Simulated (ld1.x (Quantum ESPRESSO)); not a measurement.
# Building the PAW potential for Pd (PW91, fully relativistic).

The input file (ld1.x (Quantum ESPRESSO) 7.5):

```
&input
   title='Pd', zed=46., rel=2, dft='PW91', iswitch=3,
   config='[Kr] 4d7 5s0 5p0', rel_dist='average',
   nld=5, rlderiv=2.15, eminld=-11.0, emaxld=5.0, deld=0.04
 /
 &inputp
   pseudotype=3, lpaw=.true., tm=.true., lloc=-1, rcloc=1.30,
   nlcc=.true., new_core_ps=.true., rcore=1.50,
   which_augfun='BESSEL', rmatch_augfun=1.30,
   file_pseudopw='Pd.UPF', file_wfcaegen='ae.wfc', file_wfcncgen='nc.wfc', file_beta='beta', file_chi='chi', file_wfcusgen='us.wfc'
 /
6
4S  1  0   2.00   0.00  1.20  1.65  0.0
5S  2  0   0.00   0.00  1.20  1.65  0.0
4P  2  1   6.00   0.00  1.50  1.90  0.0
5P  3  1   0.00   0.00  1.50  1.90  0.0
4D  3  2   7.00   0.00  1.55  1.95  0.0
4D  3  2   0.00  -2.30  1.55  1.95  0.0
 &test
   configts(1)='4s2 4p6 4d7 5s0 5p0'
 /
```

Command:

```bash
ld1.x < Pd.in > Pd.out
```

Output (shortened: banner, matrices, multipoles, cross overlaps and the repeated all-electron block are left out):

```
Program LD1 v.7.5
     --------------------------- All-electron run ----------------------------

     Pd
     dirac relativistic calculation

     atomic number is 46.00
     dft =PW91   lsd =0 sic =0 latt =0  beta=0.20 tr2=1.0E-14
     Exchange-correlation= PW91
                           (   1   4   2   2   0   0   0)
     mesh =1235 r(mesh) =  99.12271 a.u. xmin = -7.00 dx = 0.01250
     1 Ry =  13.60569312 eV, c = 137.03599908

     n l j   nl                  e(Ry)          e(Ha)          e(eV)
     Spin orbit split results
     1 0 0.5 1S 1( 2.00)     -1778.4896      -889.2448    -24197.5837
     2 0 0.5 2S 1( 2.00)      -262.2403      -131.1202     -3567.9612
     2 1 0.5 2P 1( 2.00)      -243.4855      -121.7428     -3312.7890
     2 1 1.5 2P 1( 4.00)      -231.7648      -115.8824     -3153.3204
     3 0 0.5 3S 1( 2.00)       -49.7895       -24.8947      -677.4202
     3 1 0.5 3P 1( 2.00)       -42.3872       -21.1936      -576.7077
     3 1 1.5 3P 1( 4.00)       -40.3437       -20.1719      -548.9043
     4 0 0.5 4S 1( 2.00)        -9.2682        -4.6341      -126.1008
     4 1 0.5 4P 1( 2.00)        -6.9570        -3.4785       -94.6549
     4 1 1.5 4P 1( 4.00)        -6.6187        -3.3093       -90.0514
     3 2 1.5 3D 1( 4.00)       -27.2334       -13.6167      -370.5299
     3 2 2.5 3D 1( 6.00)       -26.8259       -13.4129      -364.9848
     4 2 1.5 4D 1( 2.80)        -3.0911        -1.5456       -42.0570
     4 2 2.5 4D 1( 4.20)        -3.0487        -1.5244       -41.4799
     5 0 0.5 5S 1( 0.00)        -2.2571        -1.1285       -30.7090
     5 1 0.5 5P 1( 0.00)        -1.7467        -0.8734       -23.7653
     5 1 1.5 5P 1( 0.00)        -1.7040        -0.8520       -23.1844
     Averaged results
     1 0     1S 1( 2.00)     -1778.4896      -889.2448    -24197.5837
     2 0     2S 1( 2.00)      -262.2403      -131.1202     -3567.9612
     2 1     2P 1( 6.00)      -235.6717      -117.8358     -3206.4766
     3 0     3S 1( 2.00)       -49.7895       -24.8947      -677.4202
     3 1     3P 1( 6.00)       -41.0249       -20.5124      -558.1721
     4 0     4S 1( 2.00)        -9.2682        -4.6341      -126.1008
     4 1     4P 1( 6.00)        -6.7314        -3.3657       -91.5859
     3 2     3D 1(10.00)       -26.9889       -13.4945      -367.2028
     4 2     4D 1( 7.00)        -3.0657        -1.5328       -41.7108
     5 0     5S 1( 0.00)        -2.2571        -1.1285       -30.7090
     5 1     5P 1( 0.00)        -1.7183        -0.8591       -23.3780

     final scf error:  8.4E-15 reached in  29 iterations

     Etot =  -10090.757160 Ry,   -5045.378580 Ha, -137291.745292 eV

     Ekin =   10540.387957 Ry,    5270.193978 Ha,  143409.283938 eV
     Encl =  -24330.117810 Ry,  -12165.058905 Ha, -331028.116566 eV
     Eh   =    3986.363516 Ry,    1993.181758 Ha,   54237.238674 eV
     Exc  =    -287.390823 Ry,    -143.695411 Ha,   -3910.151338 eV

     normalization and overlap integrals

     s(1S/1S) =  1.000000  <r> =   0.0319  <r2> =    0.0014  r(max) =   0.0207
     s(2S/2S) =  1.000000  <r> =   0.1380  <r2> =    0.0225  r(max) =   0.1175
     s(2P/2P) =  1.000000  <r> =   0.1171  <r2> =    0.0168  r(max) =   0.0904
     s(2P/2P) =  1.000000  <r> =   0.1221  <r2> =    0.0182  r(max) =   0.0950
     s(3S/3S) =  1.000000  <r> =   0.3791  <r2> =    0.1645  r(max) =   0.3401
     s(3P/3P) =  1.000000  <r> =   0.3712  <r2> =    0.1603  r(max) =   0.3275
     s(3P/3P) =  1.000000  <r> =   0.3820  <r2> =    0.1695  r(max) =   0.3401
     s(4S/4S) =  1.000000  <r> =   0.9377  <r2> =    0.9952  r(max) =   0.8469
     s(4P/4P) =  1.000000  <r> =   1.0039  <r2> =    1.1517  r(max) =   0.8903
     s(4P/4P) =  1.000000  <r> =   1.0328  <r2> =    1.2188  r(max) =   0.9129
     s(3D/3D) =  1.000000  <r> =   0.3555  <r2> =    0.1509  r(max) =   0.2819
     s(3D/3D) =  1.000000  <r> =   0.3590  <r2> =    0.1537  r(max) =   0.2819
     s(4D/4D) =  1.000000  <r> =   1.2979  <r2> =    1.9894  r(max) =   1.0474
     s(4D/4D) =  1.000000  <r> =   1.3111  <r2> =    2.0298  r(max) =   1.0606
     s(5S/5S) =  1.000000  <r> =   2.4007  <r2> =    6.4493  r(max) =   2.1627
     s(5P/5P) =  1.000000  <r> =   2.7498  <r2> =    8.4599  r(max) =   2.4815
     s(5P/5P) =  1.000000  <r> =   2.8103  <r2> =    8.8284  r(max) =   2.5443

     ------------------------ End of All-electron run ------------------------

     --------------------- Generating PAW atomic setup --------------------

      Generating local potential from pseudized AE potential:
      Matching radius rcloc =   1.3000

      Local pseudo, rcloc= 1.312 Estimated cut-off energy=    13.84 Ry

      Computing core charge for nlcc:

       r > 1.51 : true rho core
      Core charge pseudized with two Bessel functions
      Integrated core pseudo-charge :   0.06

     Fully relativistic calculation: |psi|^2

     Wfc 4S LC norm =  0.99958454 SC norm =  0.00041540 missing  0.00000006
     Speed at rcutus      0.730 a.u.,  v/c =  0.005331,  (v/c)^2 = -0.00002842

     Wfc 5S LC norm =  0.99992373 SC norm =  0.00007113 missing  0.00000513
     Speed at rcutus      1.024 a.u.,  v/c =  0.007469,  (v/c)^2 =  0.00005579

     Wfc 4P LC norm =  0.99963746 SC norm =  0.00036246 missing  0.00000008
     Speed at rcutus      0.464 a.u.,  v/c =  0.003385,  (v/c)^2 = -0.00001146

     Wfc 4P LC norm =  0.99965436 SC norm =  0.00034536 missing  0.00000028
     Speed at rcutus      0.476 a.u.,  v/c =  0.003476,  (v/c)^2 = -0.00001208

     Wfc 5P LC norm =  0.99994096 SC norm =  0.00005824 missing  0.00000080
     Speed at rcutus      0.896 a.u.,  v/c =  0.006536,  (v/c)^2 =  0.00004272

     Wfc 5P LC norm =  0.99994297 SC norm =  0.00004842 missing  0.00000861
     Speed at rcutus      0.856 a.u.,  v/c =  0.006249,  (v/c)^2 =  0.00003905

     Wfc 4D LC norm =  0.99977679 SC norm =  0.00022308 missing  0.00000013
     Speed at rcutus      0.482 a.u.,  v/c =  0.003520,  (v/c)^2 =  0.00001239

     Wfc 4D LC norm =  0.99978079 SC norm =  0.00021662 missing  0.00000259
     Speed at rcutus      0.501 a.u.,  v/c =  0.003656,  (v/c)^2 =  0.00001337
      Wfc-us  4S rcutus= 1.643  Estimated cut-off energy=    20.90 Ry
      Wfc-us  5S rcutus= 1.643  Estimated cut-off energy=    42.85 Ry
      Wfc-us  4P rcutus= 1.909  Estimated cut-off energy=    24.31 Ry
      Wfc-us  4P rcutus= 1.909  Estimated cut-off energy=    24.17 Ry
      Wfc-us  5P rcutus= 1.909  Estimated cut-off energy=    18.75 Ry
      Wfc-us  5P rcutus= 1.909  Estimated cut-off energy=    18.50 Ry
      Wfc-us  4D rcutus= 1.957  Estimated cut-off energy=    31.18 Ry
      Wfc-us  4D rcutus= 1.957  Estimated cut-off energy=    31.14 Ry
      Wfc-us  4D rcutus= 1.957  Estimated cut-off energy=    42.50 Ry
      Wfc-us  4D rcutus= 1.957  Estimated cut-off energy=    41.14 Ry

     Required augmentation: BESSEL   radius:    1.300000
     Suggested rho cutoff for augmentation:  57.70 Ry

     Estimated PAW energy = -509.263906 Ryd

     ------------------- End of pseudopotential generation -------------------

     Computing logarithmic derivative in   2.14927
     Computing logarithmic derivative in   2.14927
     Computing the partial wave expansion
     R is outside the sphere for l=    0 j= 0.50
     R is outside the sphere for l=    0 j= 0.50
     R is outside the sphere for l=    1 j= 0.50
     R is outside the sphere for l=    1 j= 0.50
     R is outside the sphere for l=    1 j= 1.50
     R is outside the sphere for l=    1 j= 1.50
     R is outside the sphere for l=    2 j= 1.50
     R is outside the sphere for l=    2 j= 1.50
     R is outside the sphere for l=    2 j= 2.50
     R is outside the sphere for l=    2 j= 2.50

     ---------------------- Testing the pseudopotential ----------------------

     Pd
     dirac relativistic calculation

     atomic number is 46.00   valence charge is 18.00
     dft = SLA  PW   GGX  GGC   lsd =0 sic =0 latt =0  beta=0.20 tr2=1.0E-14
     mesh =1235 r(mesh) =  99.12271 xmin = -7.00 dx = 0.01250

     n l  j  nl             e AE (Ry)       e PS (Ry)    De AE-PS (Ry)
     1 0 0.5 4S   1( 2.00)       -9.26824       -9.26825        0.00001
     2 1 0.5 4P   1( 2.00)       -6.95701       -6.95702        0.00001
     2 1 1.5 4P   1( 4.00)       -6.61865       -6.61867        0.00001
     3 2 1.5 4D   1( 2.80)       -3.09113       -3.09114        0.00001
     3 2 2.5 4D   1( 4.20)       -3.04872       -3.04873        0.00001
     2 0 0.5 5S   1( 0.00)       -2.25707       -2.25708        0.00001
     3 1 0.5 5P   1( 0.00)       -1.74671       -1.74671       -0.00000
     3 1 1.5 5P   1( 0.00)       -1.70403       -1.70403        0.00001

     eps = 2.5E-15  iter = 90

     Etot =  -10090.757160 Ry,   -5045.378580 Ha, -137291.745292 eV
     Etotps =  -509.263898 Ry,    -254.631949 Ha,   -6928.888319 eV

     Ekin =     343.381688 Ry,     171.690844 Ha,    4671.945878 eV
     Encl =    -743.642472 Ry,    -371.821236 Ha,  -10117.771274 eV
     Ehrt =     178.387765 Ry,      89.193883 Ha,    2427.089193 eV
     Ecxc =    -287.390880 Ry,    -143.695440 Ha,   -3910.152117 eV
     (Ecc =      -0.024785 Ry,      -0.012392 Ha,      -0.337211 eV)

     ---------------------- End of pseudopotential test ----------------------
```

Generation and configuration tests took about 11 s on one core of a shared server CPU.

Transferability test of the new file with ld1.x, input:

```
&input
   title='Pd', zed=46., rel=2, dft='PW91', iswitch=2,
   config='[Kr] 4d7 5s0 5p0', rel_dist='average'
 /
 &test
   file_pseudo='Pd.UPF', nconf=8,
   configts(1)='4s2 4p6 4d7 5s0 5p0',
   configts(2)='4s2 4p6 4d10 5s0 5p0',
   configts(3)='4s2 4p6 4d9 5s0 5p0',
   configts(4)='4s2 4p6 4d8 5s0 5p0',
   configts(5)='4s2 4p6 4d9 5s0 5p1',
   configts(6)='4s2 4p6 4d8 5s1 5p0',
   configts(7)='4s2 4p6 4d9.5 5s0 5p0',
   configts(8)='4s2 4p5 4d10 5s0 5p0'
 /
```

```bash
ld1.x < Pd.test.in > Pd.test.out
```

Pseudopotential blocks of its output, shortened (energy terms left out; the distinct warnings before each block abridged to one line each):

```
     ---------------------- Testing the pseudopotential ----------------------

     n l  j  nl             e AE (Ry)       e PS (Ry)    De AE-PS (Ry)
     1 0 0.5 4S   1( 2.00)       -9.26824       -9.26825        0.00001
     2 1 0.5 4P   1( 2.00)       -6.95701       -6.95702        0.00001
     2 1 1.5 4P   1( 4.00)       -6.61865       -6.61867        0.00001
     3 2 1.5 4D   1( 2.80)       -3.09113       -3.09114        0.00001
     3 2 2.5 4D   1( 4.20)       -3.04872       -3.04873        0.00001
     2 0 0.5 5S   1( 0.00)       -2.25707       -2.25708        0.00001
     3 1 0.5 5P   1( 0.00)       -1.74671       -1.74671       -0.00000
     3 1 1.5 5P   1( 0.00)       -1.70403       -1.70403        0.00001

     eps = 6.3E-15  iter = 88

     Etot =  -10090.757160 Ry,   -5045.378580 Ha, -137291.745292 eV
     Etotps =  -509.263898 Ry,    -254.631949 Ha,   -6928.888319 eV

     ---------------------- End of pseudopotential test ----------------------

          ---------------------- Testing the pseudopotential ----------------------

     n l  j  nl             e AE (Ry)       e PS (Ry)    De AE-PS (Ry)
     1 0 0.5 4S   1( 2.00)       -6.27371       -6.26826       -0.00545  !
     2 1 0.5 4P   1( 2.00)       -3.99117       -3.98767       -0.00350
     2 1 1.5 4P   1( 4.00)       -3.66480       -3.66124       -0.00355
     3 2 1.5 4D   1( 4.00)       -0.32197       -0.32217        0.00020
     3 2 2.5 4D   1( 6.00)       -0.28993       -0.28985       -0.00008
     2 0 0.5 5S   1( 0.00)       -0.24904       -0.24923        0.00019
     3 1 0.5 5P   1( 0.00)       -0.03216       -0.03193       -0.00023
     3 1 1.5 5P   1( 0.00)       -0.02687       -0.02669       -0.00018

     eps = 8.6E-15  iter =103

     Etot =  -10095.499409 Ry,   -5047.749704 Ha, -137356.266880 eV
     Etotps =  -514.008968 Ry,    -257.004484 Ha,   -6993.448280 eV
     dEtot_ae =      -4.742249 Ry
     dEtot_ps =      -4.745070 Ry,   Delta E=       0.002820 Ry

     ---------------------- End of pseudopotential test ----------------------

          ---------------------- Testing the pseudopotential ----------------------

     n l  j  nl             e AE (Ry)       e PS (Ry)    De AE-PS (Ry)
     1 0 0.5 4S   1( 2.00)       -7.10826       -7.10446       -0.00380
     2 1 0.5 4P   1( 2.00)       -4.82096       -4.81895       -0.00202
     2 1 1.5 4P   1( 4.00)       -4.49261       -4.49050       -0.00211
     3 2 1.5 4D   1( 3.60)       -1.10091       -1.10203        0.00113
     3 2 2.5 4D   1( 5.40)       -1.06557       -1.06639        0.00082
     2 0 0.5 5S   1( 0.00)       -0.81816       -0.81907        0.00091
     3 1 0.5 5P   1( 0.00)       -0.48052       -0.47996       -0.00056
     3 1 1.5 5P   1( 0.00)       -0.46274       -0.46231       -0.00043

     eps = 6.3E-15  iter = 82

     Etot =  -10094.823979 Ry,   -5047.411990 Ha, -137347.077195 eV
     Etotps =  -513.333077 Ry,    -256.666538 Ha,   -6984.252310 eV
     dEtot_ae =      -4.066820 Ry
     dEtot_ps =      -4.069178 Ry,   Delta E=       0.002358 Ry

     ---------------------- End of pseudopotential test ----------------------

          Warning: convergence not achieved
     ---------------------- Testing the pseudopotential ----------------------

     n l  j  nl             e AE (Ry)       e PS (Ry)    De AE-PS (Ry)
     1 0 0.5 4S   1( 2.00)       -8.12236       -8.12124       -0.00112
     2 1 0.5 4P   1( 2.00)       -5.82533       -5.82536        0.00003
     2 1 1.5 4P   1( 4.00)       -5.49292       -5.49285       -0.00008
     3 2 1.5 4D   1( 3.20)       -2.03718       -2.03883        0.00165
     3 2 2.5 4D   1( 4.80)       -1.99837       -1.99981        0.00144
     2 0 0.5 5S   1( 0.00)       -1.49620       -1.49765        0.00145
     3 1 0.5 5P   1( 0.00)       -1.06633       -1.06562       -0.00071
     3 1 1.5 5P   1( 0.00)       -1.03615       -1.03562       -0.00052

     eps = 1.6E-12  iter =201

     Etot =  -10093.288192 Ry,   -5046.644096 Ha, -137326.181744 eV
     Etotps =  -511.795974 Ry,    -255.897987 Ha,   -6963.338963 eV
     dEtot_ae =      -2.531033 Ry
     dEtot_ps =      -2.532076 Ry,   Delta E=       0.001043 Ry

     ---------------------- End of pseudopotential test ----------------------

          Warning: convergence not achieved
     Warning: n=1, l=0 expected 0 nodes, found 1
     Warning: n=2, l=1 expected 0 nodes, found 1
     ---------------------- Testing the pseudopotential ----------------------

     n l  j  nl             e AE (Ry)       e PS (Ry)    De AE-PS (Ry)
     1 0 0.5 4S   1( 2.00)       -6.65952       -6.65648       -0.00305
     2 1 0.5 4P   1( 2.00)       -4.37126       -4.36980       -0.00145
     2 1 1.5 4P   1( 4.00)       -4.04251       -4.04098       -0.00153
     3 2 1.5 4D   1( 3.60)       -0.65208       -0.65334        0.00126
     3 2 2.5 4D   1( 5.40)       -0.61705       -0.61804        0.00100
     2 0 0.5 5S   1( 0.00)       -0.41642       -0.41729        0.00086
     3 1 0.5 5P   1( 0.33)       -0.13288       -0.13278       -0.00010
     3 1 1.5 5P   1( 0.67)       -0.12239       -0.12236       -0.00003

     eps = 5.1E-13  iter =201

     Etot =  -10095.111482 Ry,   -5047.555741 Ha, -137350.988861 eV
     Etotps =  -513.620349 Ry,    -256.810174 Ha,   -6988.160846 eV
     dEtot_ae =      -4.354322 Ry
     dEtot_ps =      -4.356450 Ry,   Delta E=       0.002128 Ry

     ---------------------- End of pseudopotential test ----------------------

          Warning: convergence not achieved
     ---------------------- Testing the pseudopotential ----------------------

     n l  j  nl             e AE (Ry)       e PS (Ry)    De AE-PS (Ry)
     1 0 0.5 4S   1( 2.00)       -7.42144       -7.41940       -0.00204
     2 1 0.5 4P   1( 2.00)       -5.12407       -5.12332       -0.00075
     2 1 1.5 4P   1( 4.00)       -4.79154       -4.79058       -0.00096
     3 2 1.5 4D   1( 3.20)       -1.34861       -1.34990        0.00129
     3 2 2.5 4D   1( 4.80)       -1.31070       -1.31164        0.00094
     2 0 0.5 5S   1( 1.00)       -0.92045       -0.92153        0.00107
     3 1 0.5 5P   1( 0.00)       -0.54966       -0.54875       -0.00091
     3 1 1.5 5P   1( 0.00)       -0.52844       -0.52771       -0.00073

     eps = 6.6E-13  iter =201

     Etot =  -10094.491525 Ry,   -5047.245762 Ha, -137342.553921 eV
     Etotps =  -513.000593 Ry,    -256.500297 Ha,   -6979.728643 eV
     dEtot_ae =      -3.734365 Ry
     dEtot_ps =      -3.736695 Ry,   Delta E=       0.002330 Ry

     ---------------------- End of pseudopotential test ----------------------

          ---------------------- Testing the pseudopotential ----------------------

     n l  j  nl             e AE (Ry)       e PS (Ry)    De AE-PS (Ry)
     1 0 0.5 4S   1( 2.00)       -6.66388       -6.65905       -0.00483
     2 1 0.5 4P   1( 2.00)       -4.37959       -4.37668       -0.00291
     2 1 1.5 4P   1( 4.00)       -4.05249       -4.04951       -0.00298
     3 2 1.5 4D   1( 3.80)       -0.68779       -0.68843        0.00064
     3 2 2.5 4D   1( 5.70)       -0.65413       -0.65446        0.00033
     2 0 0.5 5S   1( 0.00)       -0.51730       -0.51782        0.00052
     3 1 0.5 5P   1( 0.00)       -0.23375       -0.23334       -0.00041
     3 1 1.5 5P   1( 0.00)       -0.22214       -0.22182       -0.00032

     eps = 9.6E-15  iter =132

     Etot =  -10095.259054 Ry,   -5047.629527 Ha, -137352.996682 eV
     Etotps =  -513.768499 Ry,    -256.884250 Ha,   -6990.176536 eV
     dEtot_ae =      -4.501894 Ry
     dEtot_ps =      -4.504601 Ry,   Delta E=       0.002707 Ry

     ---------------------- End of pseudopotential test ----------------------

          Warning: convergence not achieved
     ---------------------- Testing the pseudopotential ----------------------

     n l  j  nl             e AE (Ry)       e PS (Ry)    De AE-PS (Ry)
     1 0 0.5 4S   1( 2.00)       -7.21367       -7.21088       -0.00279
     2 1 0.5 4P   1( 1.67)       -4.91750       -4.91695       -0.00055
     2 1 1.5 4P   1( 3.33)       -4.58521       -4.58425       -0.00096
     3 2 1.5 4D   1( 4.00)       -1.16163       -1.16436        0.00273
     3 2 2.5 4D   1( 6.00)       -1.12486       -1.12679        0.00193
     2 0 0.5 5S   1( 0.00)       -0.82675       -0.82790        0.00115
     3 1 0.5 5P   1( 0.00)       -0.48381       -0.48236       -0.00146
     3 1 1.5 5P   1( 0.00)       -0.46558       -0.46439       -0.00118

     eps = 2.2E-13  iter =201

     Etot =  -10091.284373 Ry,   -5045.642186 Ha, -137298.918390 eV
     Etotps =  -509.796483 Ry,    -254.898242 Ha,   -6936.134504 eV
     dEtot_ae =      -0.527213 Ry
     dEtot_ps =      -0.532585 Ry,   Delta E=       0.005372 Ry

     ---------------------- End of pseudopotential test ----------------------
```
